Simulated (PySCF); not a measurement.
**Property card for `O=S1(=O)CCC[C@@H]1F`**

Species: C₄H₇FO₂S.
Z-matrix (Å and degrees, GFN2-xTB geometry), rows numbered from 1:
```
O 
S   1  1.4305
O   2  1.4364  1  118.00
C   2  1.8331  1  111.58  3  -127.85
C   4  1.5143  2  103.48  1  -107.63
C   5  1.5342  4  107.52  2   -35.84
C   6  1.5090  5  106.56  4    54.30
F   7  1.3618  2  109.18  1    18.21
H   4  1.0856  2  106.36  1   133.12
H   4  1.0837  2  108.41  1    13.71
H   5  1.0904  4  111.63  2  -157.34
H   5  1.0917  4  109.81  2    82.39
H   6  1.0909  5  110.94  4   175.47
H   6  1.0906  5  110.41  4   -63.22
H   7  1.0896  2  109.62  1  -100.70
```

Structural features include: sulfone and C–F bond.

From GFN2-xTB geometry:

| Item | Value |
| --- | --- |
| Point group of the GFN2-xTB geometry | C1 |
| Rotational constants A, B, C of the GFN2-xTB geometry | 2.437, 1.831, 1.477 GHz |

From wB97X-D/def2-SVPD ground state and vertical TDDFT (core frozen in the response) (PySCF):

| Quantity | Value |
| --- | --- |
| Dipole moment | 5.47 D |
| HOMO energy | -10.15 eV |
| LUMO energy | 1.82 eV |
| HOMO–LUMO gap | 11.97 eV |
| Lowest singlet excitation | 7.56 eV (164 nm, f = 0.016) |
| Strongest line among the 8 lowest singlet transitions | S7 at 8.83 eV (140 nm, f = 0.136) |
| Lowest triplet excitation (Tamm–Dancoff) | 7.14 eV |
| Static isotropic polarisability | 70.4 au |
| Electronic spatial extent ⟨r²⟩ about the centre of nuclear charge | 930 bohr² |

From PBE0/pcSseg-1 ground state and GIAO shieldings, non-relativistic (PySCF):

| Item | Value |
| --- | --- |
| Lowest Hirshfeld atomic charge | -0.33 e on O3 |
| Highest Hirshfeld atomic charge | +0.51 e on S2 |
| 13C chemical shifts (computed TMS as zero) by class | 104.8 (C7), 58.0 (C4), 33.3 (C6), 22.8 (C5) ppm |
| 1H chemical shifts (computed TMS as zero) by class | 5.01 (H15), 3.01 (H10), 2.64 (H9), 2.38 (H13), 2.29 (H12), 2.09 (H11), 1.89 (H14) ppm |
| Isotropic shieldings of nuclei other than C and H, by class | 104 (O3), 115 (O1), 371 (F8), 155 (S2) ppm |
| Mayer bond orders between heavy atoms | O1–S2 1.77, S2–O3 1.71, S2–C4 0.85, C4–C5 1.03, C5–C6 1.00, C6–C7 1.00, C7–F8 0.90, C7–S2 0.78 |

Monoisotopic mass (most abundant isotopes): 138.0151 u.

S1 lies 4.41 eV below the HOMO–LUMO gap; its leading configuration is HOMO→LUMO, weight 0.43, beside HOMO→LUMO+3, weight 0.25. In wavenumbers S1 is 61000 cm⁻¹ (1 eV = 8065.54 cm⁻¹). In atomic units the dipole is 2.15 e·bohr (1 au = 2.5417 D). The principal polarisabilities are 65.3, 69.5 and 76.3 au; their mean is the isotropic value. The rotational constants make it an asymmetric top with κ = (2B − A − C)/(A − C) = -0.26, nearer the prolate limit (−1). The polarisability is 10.43 Å³ as a volume (1 au = 0.148185 Å³), or 0.98 au for each of the 72 electrons. The vertical singlet–triplet gap S1 − T1 is 0.42 eV (TDDFT singlet less Tamm–Dancoff triplet; S1: HOMO→LUMO, weight 0.43, beside HOMO→LUMO+3, weight 0.25; T1: HOMO→LUMO, weight 0.35, beside HOMO→LUMO+3, weight 0.27).

The structure is a single GFN2-xTB conformer in the gas phase; no vibrational or solvent corrections.

For the NMR shielding job (PBE0/pcSseg-1), on one thread of an x86-64 server, shared host, this took 22 s of wall time.
